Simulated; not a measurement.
Reaction (redistribution): `[F][AlH][SbH2]` + `[CH3][AlH][O][SiH3]` → `[SiH3][O][SbH2]` + `[CH3][AlH][AlH][F]`

Computed with an electronic-structure code on PBE0-D4/def2-TZVP structures; ΔE is electronic, products minus reactants. CCSD(T)/CBS is the MP2 limit (def2-TZVPP, def2-QZVPP) plus CCSD(T) − MP2 in def2-TZVPP, frozen cores. Functionals use def2-TZVPP. B3LYP here is the variant with VWN-RPA as its local correlation; programs differ in this. HSE06 is defined as in plane-wave codes. Elements past krypton have def2 core potentials. For Sb outer-core shells are correlated without core-valence functions, which leaves a few kJ/mol of doubt a bond. Each species was taken in one conformer, which may not be the lowest.

```csv
level,ΔE (eV),difference from CCSD(T)/CBS
BLYP-D4,2.22,-0.12
r2SCAN-D4,2.38,0.04
B97M-V,2.23,-0.11
PBE0-D4,2.29,-0.05
B3LYP-D4,2.31,-0.03
HSE06-D4,2.29,-0.05
CAM-B3LYP-D4,2.34,0.00
PBE-QIDH,2.40,0.06
r2SCANh,2.41,0.07
CAM-B3LYP,2.34,0.00
LC-ωPBE,2.30,-0.04
RPA@PBE/def2-TZVPP,2.19,-0.15
MP2/def2-SVP,2.58,0.24
CCSD(T)/def2-SVP,2.47,0.13
SCS-MP2/def2-TZVPP,2.38,0.04
SCS-MP2/def2-QZVPP,2.37,0.03
CCSD(T)/CBS,2.34,0
```

What do rigid-rotor, harmonic-oscillator terms from PBE0-D4/def2-TZVP frequencies (298.15 K, 1 bar) make of the CCSD(T)/CBS value? (Estimate.)

Computed: ΔZPE = -0.01 eV, ΔH = +2.33 eV, ΔS = 5 J/(mol·K), ΔG = +2.31 eV. Modes under 50 cm⁻¹ make the entropy rough.

Largest T1 diagnostic among the species: 0.014.

From r2SCAN to r2SCAN0 (25 % exact exchange), in def2-TZVPP and without D4, ΔE moves by +0.07 eV. Leaving LDA and LC-ωPBE aside and taking each functional with its dispersion term where it has one, the values, not all of them listed here, spread over 0.31 eV, from revPBE-D4 to r2SCAN0-D4. LDA lies +0.15 eV from PBE without D4. At CCSD(T), def2-SVP lies +0.13 eV from the extrapolated value and def2-TZVPP +0.00 eV.

CCSD(T)/CBS has its own doubt, a few kJ/mol and more with outer-core shells, so smaller differences from it don't rank the levels.

Wall times of runs on species here (6 to 11 atoms): BLYP-D4/def2-TZVPP single point (4 runs), 1.9 to 3.8 s each; CCSD(T)/def2-SVP single point (4 runs), 2.9 to 6 s each; PBE0-D4/def2-TZVPP single point (4 runs), 2.5 to 6 s each; r2SCAN0-D4/def2-TZVPP single point (4 runs), 4.7 to 8.5 s each; MP2/def2-QZVPP single point (4 runs), 13 to 31 s each; PBE0-D4/def2-TZVP vibrational analysis (4 runs), 90 s to 3.6 min each. They ran on 2 threads of various Arm Neoverse and Intel Xeon processors (where recorded). Some hosts were shared with other jobs. The program was a development build.
